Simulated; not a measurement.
Reactions of `C[O][SnH2][Br]`.

Calculated with an electronic-structure code (gas phase, PBE0-D4/def2-TZVP geometries, no zero-point term in ΔE). CBS: MP2 limit from def2 TZ/QZ plus the TZ coupled-cluster correction, frozen cores. DFT in def2-TZVPP. Elements past krypton have def2 core potentials. For Br, Sn outer-core shells are correlated without core-valence functions, which leaves a few kJ/mol of doubt a bond. Scalar relativity is left out up to krypton. One conformer a species, not always the lowest.

```csv
reaction,CCSD(T)/CBS(def2) (kcal/mol)
`C[O][SnH2][Br]` + `CC(O)(F)F` → `COC(C)(F)F` + `[OH][SnH2][Br]`,0.7
`C[O][SnH2][Br]` + HBr → `C[O][SnH3]` + Br₂,51.2
`C[O][SnH2][Br]` + `N[SiH](N)N` → `CN[SiH](N)N` + `[OH][SnH2][Br]`,?
`C[O][SnH2][Br]` + `CCF` → `F[CH2][SnH2][Br]` + `COC`,27.8
```

(1) Fill in the missing values. (Best estimate.)

Largest T1 diagnostic: 0.013, for `C[O][SnH3]`.

## Answers

(1) The calculation gave: `C[O][SnH2][Br]` + `N[SiH](N)N` → `CN[SiH](N)N` + `[OH][SnH2][Br]`: -3.2 kcal/mol.

Wall times of runs on species here: PBE0-D4/def2-TZVP vibrational analysis (10 runs), 3.5 s to 2.6 min each. They ran on 2 to 4 threads of AMD EPYC 7R13 or Arm Neoverse V1 (where recorded). Some shared hosts; development build.
